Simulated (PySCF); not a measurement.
C₂H₄NO, charge -1, singlet, geometry from GFN2-xTB (a state made from the parent by changing its charge) (in this run its highest filled SCF level lies above zero, so its values depend strongly on the basis, on diffuse functions most of all). Base run: PySCF with SVWN5/6-31G*.

Input for PySCF:
```python
from pyscf import gto, scf, dft

mol = gto.M(
    atom='''
C    -1.44487936   -0.18709527   -0.02399125
N    -0.22781840   -0.42226441   -0.76011972
C     0.86541682    0.00123629   -0.19983620
O     1.08476800    0.58714188    0.87877239
H    -2.13293405    0.43677800   -0.61660762
H    -1.95868284   -1.14153000    0.17227513
H    -1.26945368    0.31497233    0.93996707
H     1.75443052   -0.23635047   -0.86201101
''',
    basis='6-31g*',
    charge=-1,
    verbose=4,
)

mf = dft.RKS(mol)
mf.xc = 'lda,vwn'
mf.kernel()
mf.analyze()
```

The base run was repeated with changes; each row names its change, and settings that it needs were set with it.

```tsv
change	ΔE vs base (mEh)	grid points	electrons on the grid
base	0.000	95456	32.00000
grids.prune = dft.gen_grid.treutler_prune	-0.001	82600	32.00000
grids.radi_method = mura_knowles	0.000	91136	32.00000
grids.atom_grid = (30, 110)	-0.056	19680	32.00024
grids.level = 2	0.000	66104	32.00000
grids.level = 7	-0.002	545296	32.00000
grids.level = 0	-32.342	6800	32.01947
grids.level = 1	0.011	30552	31.99988
grids.prune = dft.gen_grid.sg1_prune	-0.003	42600	31.99991
grids.atom_grid = (50, 194)	0.003	52536	31.99990
grids.becke_scheme = stratmann	-0.001	95456	32.00000
```
